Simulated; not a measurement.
Results of a calculation; reference values are marked as such.
Po54+, configuration [Ar] 3d10 4s2. Code: a radial shooting solver on a logarithmic mesh with Libxc functionals. Model: scalar-relativistic Kohn-Sham, LDA (Slater exchange, VWN5 correlation), spin-polarised, spherical densities, finite nucleus; Fermi nuclear charge, rms radius 5.5628 fm. Some entries of the table are withheld. Estimate them.

| orbital | occ. | eigenvalue (eV) | <1/r> (bohr^-1) |
|---|---|---|---|
| 1s | 2 | -96228.16 | 105.1 |
| 2s | 2 | (1) | 24.76 |
| 2p | 6 | -17395.11 | 21.58 |
| 3s | 2 | -6958.058 | 9.353 |
| 3p | 6 | -6253.394 | 8.445 |
| 3d | 10 | -5585.322 | (2) |
| 4s | 2 | -3436.624 | (3) |
| 4p | 0 | -3168.160 | (4) |
| 5s | 0 | -2045.805 | 2.773 |

Answer. 
(1) 2s eigenvalue (eV): -19847.03
(2) 3d <1/r> (bohr^-1): 7.912
(3) 4s <1/r> (bohr^-1): 4.635
(4) 4p <1/r> (bohr^-1): 4.282

The run behind this needed 0.15 s (wall time) on one thread (processor not recorded).
